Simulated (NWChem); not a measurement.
Molecule: AlNH$_{5}$Cl; SMILES of its parts N.[AlH2][Cl]

```xyz
8

Al    -0.8194    -0.4295     0.0000
H     -1.4911    -0.8317     1.3903
H     -1.4911    -0.8317    -1.3903
Cl     0.2583     1.4377     0.0000
N      0.8315    -1.6565     0.0000
H      1.4117    -1.4738    -0.8213
H      0.5990    -2.6514     0.0000
H      1.4117    -1.4738     0.8213
```
Atoms are numbered in this order, from 1.

All runs: NWChem. Pople sets run with spherical d functions. Medium grid unless said otherwise, to which SCAN and Minnesota functionals are sensitive. Structure relaxed at the PBE0/def2-SVP level. Hybrids' shares of exact exchange are those that their runs print; pure functionals count as 0. The functionals differ in more than this share.

```
row               share of exact exchange  highest occupied level (eV)
----------------  -----------------------  ---------------------------
PBE/6-31G*                           0.00                        -6.14
MN15-L/6-31G*                        0.00                        -6.80
B3LYP/6-31G*                         0.20                     withheld
BHandHLYP/6-31G*                     0.50                        -8.68
M05-2X/6-31G*                        0.56                        -8.69
```

Problem. Fit a straight line of the last column on the one before it, predict the withheld value, and compare with the run.

Solution. 
1. Means of the 4 shown rows: x = 0.265, y = -7.577. Slope Σ(x − x̄)(y − ȳ)/Σ(x − x̄)² = -1.174/0.2827 = -4.154; intercept -6.477.
2. The shown rows scatter about the line by 0.248 (root mean square); the largest residual is +0.34, at PBE/6-31G*.
3. At x = 0.20 (B3LYP/6-31G*; inside the shown range) the line gives -7.31.
4. The run gives -7.22, +0.09 from the line, 0.4 times the scatter.
